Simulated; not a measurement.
Md3.5+, 97.5 electrons, occupied as [Rn] 5f9.5 7p2 (fractional occupations, a model configuration).

Method: Dirac Kohn-Sham, BLYP, spin-unpolarised, spherical densities, point nucleus; open shells are shared between the two j in proportion to 2j + 1; computed with a radial shooting solver on a logarithmic mesh with Libxc functionals.

Energy parts (hartree):
total: -35855.0282
kinetic: 46888.7110
electron-nucleus: -95142.3758
Hartree: 12970.3786
exchange-correlation: -571.7420

Orbitals (lengths in bohr, moments of r in powers of bohr; r(max) is where P^2 peaks; r(90%) holds 90 % of the orbital's charge):
\begin{tabular}{lrrrrr}
orbital & occ. & eigenvalue (hartree) & r(max) & <1/r> & r(90%) \\ \hline
1s1/2 & 2 & -5376.912 & 0.006739 & 148.2 & 0.0221 \\
2s1/2 & 2 & -1043.430 & 0.04172 & 38.28 & 0.0775 \\
2p1/2 & 2 & -1008.413 & 0.02889 & 38.06 & 0.0665 \\
2p3/2 & 4 & -781.6248 & 0.03909 & 25.41 & 0.0819 \\
3s1/2 & 2 & -272.5271 & 0.1186 & 13.71 & 0.188 \\
3p1/2 & 2 & -256.7566 & 0.1091 & 13.57 & 0.181 \\
3p3/2 & 4 & -203.2227 & 0.1292 & 10.21 & 0.209 \\
3d3/2 & 4 & -179.4929 & 0.09855 & 10.11 & 0.186 \\
3d5/2 & 6 & -169.3146 & 0.1037 & 9.509 & 0.194 \\
4s1/2 & 2 & -74.62086 & 0.2629 & 5.870 & 0.393 \\
4p1/2 & 2 & -67.35566 & 0.2582 & 5.744 & 0.393 \\
4p3/2 & 4 & -52.75303 & 0.2959 & 4.593 & 0.448 \\
4d3/2 & 4 & -41.59985 & 0.2824 & 4.421 & 0.449 \\
4d5/2 & 6 & -39.02945 & 0.2927 & 4.209 & 0.464 \\
4f5/2 & 6 & -24.33399 & 0.2437 & 3.974 & 0.456 \\
4f7/2 & 8 & -23.61539 & 0.2481 & 3.894 & 0.463 \\
5s1/2 & 2 & -18.89762 & 0.5334 & 2.671 & 0.782 \\
5p1/2 & 2 & -15.89052 & 0.5440 & 2.554 & 0.811 \\
5p3/2 & 4 & -12.05047 & 0.6183 & 2.114 & 0.925 \\
5d3/2 & 4 & -7.71518 & 0.6520 & 1.901 & 1.03 \\
5d5/2 & 6 & -7.14367 & 0.6748 & 1.816 & 1.06 \\
5f5/2 & 4.07143 & -2.30167 & 0.7794 & 1.374 & 1.47 \\
5f7/2 & 5.42857 & -2.20755 & 0.7942 & 1.341 & 1.50 \\
6s1/2 & 2 & -4.21915 & 1.097 & 1.153 & 1.67 \\
6p1/2 & 2 & -3.25985 & 1.175 & 1.044 & 1.83 \\
6p3/2 & 4 & -2.54826 & 1.362 & 0.8662 & 2.13 \\
7p1/2 & 0.666667 & -1.05581 & 2.724 & 0.4384 & 4.11 \\
7p3/2 & 1.33333 & -0.91672 & 3.112 & 0.3852 & 4.62 \\
\end{tabular}

The highest occupied level is 7p3/2 at -24.945 eV. The density falls to 0.001 e/bohr^3 at r = 4.57 bohr. Summed over all electrons, <r^2> = 62.63 bohr^2, which gives a Langevin (diamagnetic) susceptibility term of -49.6 x 10^-6 cm^3/mol.

The calculation behind this needed 0.23 s of wall time on one thread (processor not recorded).
